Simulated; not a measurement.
U28+, configuration [Kr] 4d10 4f14 5s2 5p1 6p1 (not the ground configuration).

All-electron calculation, Dirac Kohn-Sham, LDA (Slater exchange, Perdew-Wang correlation), spin-unpolarised, spherical densities, point nucleus; open shells are shared between the two j in proportion to 2j + 1. Program: a radial shooting solver on a logarithmic mesh with Libxc functionals.

Energy parts (eV):
part                       energy
total                  -754351.05
kinetic                 927258.03
electron-nucleus      -1899608.91
Hartree                 229797.17
exchange-correlation    -11797.33

Orbitals (lengths in bohr, moments of r in powers of bohr):
\begin{tabular}{lrrr}
orbital & occ. & eigenvalue (eV) & <r^2> \\ \hline
1s1/2 & 2 & -116548.2 & 0.0002616 \\
2s1/2 & 2 & -22404.83 & 0.003854 \\
2p1/2 & 2 & -21635.76 & 0.002656 \\
2p3/2 & 4 & -17807.01 & 0.003820 \\
3s1/2 & 2 & -6221.664 & 0.02489 \\
3p1/2 & 2 & -5872.807 & 0.02235 \\
3p3/2 & 4 & -4988.111 & 0.02845 \\
3d3/2 & 4 & -4436.817 & 0.02131 \\
3d5/2 & 6 & -4256.869 & 0.02293 \\
4s1/2 & 2 & -2130.084 & 0.1141 \\
4p1/2 & 2 & -1972.640 & 0.1135 \\
4p3/2 & 4 & -1737.244 & 0.1397 \\
4d3/2 & 4 & -1486.463 & 0.1375 \\
4d5/2 & 6 & -1442.496 & 0.1455 \\
4f5/2 & 6 & -1112.891 & 0.1340 \\
4f7/2 & 8 & -1101.073 & 0.1376 \\
5s1/2 & 2 & -983.8886 & 0.4244 \\
5p1/2 & 0.333333 & -917.2481 & 0.4447 \\
5p3/2 & 0.666667 & -844.5714 & 0.5213 \\
6p1/2 & 0.333333 & -541.0254 & 1.251 \\
6p3/2 & 0.666667 & -508.6769 & 1.413 \\
\end{tabular}

The highest occupied level is 6p3/2 at -508.68 eV. The density falls to 0.001 e/bohr^3 at r = 1.95 bohr. Summed over all electrons, <r^2> = 7.505 bohr^2, which gives a Langevin (diamagnetic) susceptibility term of -5.94 x 10^-6 cm^3/mol.

The run behind this needed 0.17 s (wall time) on one thread (processor not recorded).
